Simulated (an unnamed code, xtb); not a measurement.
Molecule: CF, net charge 1, singlet state. SMILES: [F+][C]

Atoms: C1, F2. Bonds: C1-F2.

Optimised bond lengths (Å) and angles (degrees) at several levels: GFN1-xTB with xtb; HF/def2-TZVP with the unnamed code; PBE/def2-TZVP with the unnamed code; r2SCAN/def2-TZVP with the unnamed code; B3LYP-D3(BJ)/def2-TZVP with the unnamed code; wB97X-V/def2-TZVP with the unnamed code; MP2/def2-TZVP with the unnamed code.

| coordinate | GFN1-xTB | HF/def2-TZVP | PBE/def2-TZVP | r2SCAN/def2-TZVP | B3LYP-D3(BJ)/def2-TZVP | wB97X-V/def2-TZVP | MP2/def2-TZVP |
|---|---|---|---|---|---|---|---|
| C1-F2 | 1.153 | [?] | 1.170 | 1.159 | 1.156 | 1.158 | 1.157 |

Task: Some entries are withheld; supply them.

Result: 
- C1-F2, HF/def2-TZVP: 1.131
